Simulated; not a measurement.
Results of a calculation; reference values are marked as such.
U V, configuration [Hg] 5f2 6p5 7s1 (not the ground configuration). Code: a radial shooting solver on a logarithmic mesh with Libxc functionals. Model: scalar-relativistic Kohn-Sham, PBE, spin-polarised, spherical densities, finite nucleus; open shells are filled with parallel spins first (spin-orbit coupling, left out, can overturn this in heavy ions); Fermi nuclear charge, rms radius 5.8571 fm.

Normalised radial functions P(r) = r R(r), r in bohr:

```
   r/bohr * 7s up, o 7s down (the largest magnitude, 0.696, reaches the edge; | marks zero, & curves that meet)
 0.002559                             | &
 0.003495                             | &
 0.004737                             |  &
 0.006472                             | &
 0.008771                             | &
  0.01198                             |&
  0.01637                             &
  0.02219                           & |
  0.03031                         &   |
  0.04108                         &   |
  0.05612                            &|
  0.07666                             |  &
   0.1039                             |    &
   0.1419                             |  &
   0.1924                         &   |
   0.2628                      &      |
    0.359                             &
   0.4866                             |         &
   0.6648                             |     &
   0.9009                   &         |
    1.231              &              |
    1.681                             |&
    2.279                             |                     &
    3.113                             |                          &
    4.219                             |              &
    5.764                             |   &
    7.875                             &
```

7s up: eigenvalue -32.828 eV, 6 radial nodes at r = 0.0154, 0.0632, 0.162, 0.355, 0.751, 1.66 bohr, <r> = 2.97 bohr, 90 % of the charge inside 4.14 bohr. 7s down (empty): eigenvalue -31.265 eV, 6 radial nodes at r = 0.0154, 0.0632, 0.162, 0.355, 0.751, 1.66 bohr, <r> = 2.98 bohr, 90 % of the charge inside 4.14 bohr.

Timing: the calculation behind this took 0.48 s of wall time on one thread (processor not recorded).
